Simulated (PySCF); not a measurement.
The dipole of `C[C@@H](F)OC(=S)CC(F)(F)F` from its density and from atomic charges.

Coordinates (PBE0-D3(BJ)/def2-SVP, Å) and charges (e) from the PBE0/pcSseg-1 density (PySCF):

```tsv
atom	x	y	z	Mulliken	IAO	Hirshfeld	ESP-fitted
C1	2.686	0.371	0.198	-0.2684	-0.4359	-0.1252	-0.5294
C2	1.606	-0.630	0.476	+0.3764	+0.3610	+0.1321	+0.6112
F3	1.431	-0.781	1.812	-0.2977	-0.3022	-0.1013	-0.2715
O4	0.405	-0.124	-0.070	-0.4253	-0.2988	-0.0800	-0.2273
C5	-0.636	-0.929	-0.280	+0.0214	+0.1343	+0.1041	+0.2149
S6	-0.679	-2.537	-0.038	-0.0709	-0.1211	-0.1289	-0.1970
C7	-1.791	-0.135	-0.829	-0.2292	-0.3299	-0.1043	-0.5195
C8	-2.267	0.992	0.065	+0.7840	+0.8185	+0.2607	+0.7211
F9	-2.555	0.552	1.291	-0.2584	-0.2767	-0.0890	-0.1867
F10	-3.378	1.529	-0.448	-0.2652	-0.2822	-0.0907	-0.2185
F11	-1.370	1.969	0.182	-0.2550	-0.2743	-0.0909	-0.2269
H12	2.846	0.470	-0.885	+0.1301	+0.1583	+0.0542	+0.1414
H13	3.622	0.042	0.669	+0.1404	+0.1620	+0.0569	+0.1568
H14	2.398	1.348	0.610	+0.1404	+0.1633	+0.0522	+0.1623
H15	1.790	-1.629	0.046	+0.1228	+0.1476	+0.0312	-0.0220
H16	-2.638	-0.808	-1.001	+0.1766	+0.1902	+0.0560	+0.1727
H17	-1.494	0.316	-1.789	+0.1778	+0.1860	+0.0623	+0.2186
```

Question: Form Σ q r in debye for every column and set it beside the full dipole.

Answer: The full density gives (2.09, 0.53, -2.55) D, 3.34 D in size; dipole vectors point from the negative to the positive end.

```tsv
scheme	μx	μy	μz	size (D)	share of the full size (%)	angle to the full dipole (°)
Mulliken	2.70	-0.78	-3.99	4.88	146	19
IAO	2.58	-1.13	-4.21	5.06	152	23
Hirshfeld	1.32	0.56	-1.42	2.02	60	8
ESP-fitted	2.09	0.57	-2.57	3.36	101	1
```

Question: Which set comes closest?

Answer: Length of the difference vector: ESP-fitted 0.04 D, Hirshfeld 1.37 D, Mulliken 2.05 D, IAO 2.40 D. Closest: ESP-fitted. ESP charges are fitted to the potential around the molecule, whose slowest-falling term is the dipole's. 

Question: What is left for the Hirshfeld atoms' own dipoles?

Answer: The Hirshfeld atoms' densities add up to the full density, so μ = Σ q r + Σ (atomic dipoles). The atomic dipoles sum to (2.09, 0.53, -2.55) − (1.32, 0.56, -1.42) = (0.77, -0.03, -1.13) D, 1.37 D in size.

Question: With the origin at the mean of the coordinates, (-0.001, 0.001, 0.001) Å, which are the largest single terms, by size, of the ESP-fitted dipole along the direction of the full one?

Answer: C8 -4.54, C1 -4.05, F9 +2.24, H12 +1.72, F10 +1.61 D; all 17 atoms together +3.36 D. The single terms depend on the origin, their sum doesn't.

Question: Give the size of the full dipole in other units.

Answer: 3.34 D = 1.313 au = 0.695 e·Å = 11.13 × 10⁻³⁰ C·m.

One conformer (not necessarily the lowest) at the PBE0-D3(BJ)/def2-SVP geometry, without solvent, vibrations or thermal averaging.

The run behind these numbers computed NMR shieldings as well. Time: 27 s wall, 65 s CPU; peak memory 1.9 GiB. Hardware: 2 threads, Intel Xeon Platinum 8488C (x86_64), no GPU, shared host with 192 logical CPUs at a one-minute load of 44.

Shape of the structure used: `[CH3:1][C@@H:2]([F:3])[O:4][C:5](=[S:6])[CH2:7][C:8]([F:9])([F:10])[F:11]`: C1–C2–O4–C5 163°, C2–O4–C5–S6 -3°, O4–C5–C7–C8 -59°, C5–C7–C8–F9 -54°.
